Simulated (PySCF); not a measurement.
## C2H11AsSi2

C2H11AsSi2 is a small molecule, neutral, singlet. The structure, one conformer, was relaxed in the gas phase by PBE0-D3(BJ)/def2-SVP. No frequency run checks that it is a minimum.

SMILES: CC[As]([SiH3])[SiH3]

```xyz
16

Si    1.144    0.536   -1.807
As   -0.727    1.226   -0.537
Si   -1.854   -0.846   -0.705
C     0.031    1.047    1.301
C     0.745   -0.236    1.680
H     2.271    1.483   -1.540
H     0.764    0.623   -3.250
H     1.618   -0.856   -1.527
H    -2.900   -0.903    0.363
H    -0.979   -2.053   -0.577
H    -2.519   -0.886   -2.043
H     0.700    1.917    1.406
H    -0.825    1.235    1.969
H     1.108   -0.187    2.719
H     0.084   -1.113    1.604
H     1.618   -0.428    1.036
```
Atoms count from 1 in this order.

Shieldings: GIAO PBE0/pcSseg-1. Shifts are against computed references at the same level: C TMS (σ 184.4 ppm), H TMS (σ 31.27 ppm), Si TMS (σ 352.0 ppm). Core levels by delta-SCF with SCAN, pcX-2 on the ionised atom and pcseg-1 elsewhere, spin-free X2C (2p3/2 is the spin-free 2p value less a third of a first-order spin-orbit splitting); from the vacuum level, for chosen atoms.

(1) Give the shieldings and core levels atom by atom.

(2) By CAM-B3LYP/def2-SVPD (TDDFT singlets, Tamm-Dancoff triplets, ionisation by delta-SCF), where does absorption start, and what does vertical ionisation take?

## Answers

(1) 
```
      atoms         bonded to  σ (ppm)  δ (ppm)  core level (eV)
    Si1 Si3        1 As + 3 H    424.3    -72.3     2p3/2 106.44
        As2        1 C + 2 Si   1797.6        -                -
         C4  1 As + 1 C + 2 H    168.9     15.5        1s 290.46
         C5         1 C + 3 H    168.0     16.4        1s 290.68
   H6 H7 H8              1 Si    27.18     4.09                -
 H9 H10 H11              1 Si    27.18     4.09                -
    H12 H13               1 C    29.86     1.41                -
H14 H15 H16               1 C    30.06     1.21                -
```

Values are those of this one static structure, with the three H of a rotating XH3 group averaged; atoms that internal rotation interchanges would show their mean in an NMR spectrum.

(2) The lowest singlet lies at 5.67 eV (f 0.036), the strongest of the first 6 at 6.94 eV (f 0.187), the lowest triplet at 5.04 eV; vertical ionisation takes 8.73 eV.

Shieldings and excitations lack spin-orbit coupling, which matters at and next to atoms heavier than Zn.

Cost: 3 timed runs behind this (inputs of 16 atoms) took 28 s to 2.3 min of wall time each, on one thread of Arm Neoverse V1. Among them: PBE0/pcSseg-1 NMR shielding, 28 s; TDDFT CAM-B3LYP/def2-SVPD, 2.3 min. The times give a sense of scale, and aren't a controlled comparison. The hosts were shared, so the times are rough.
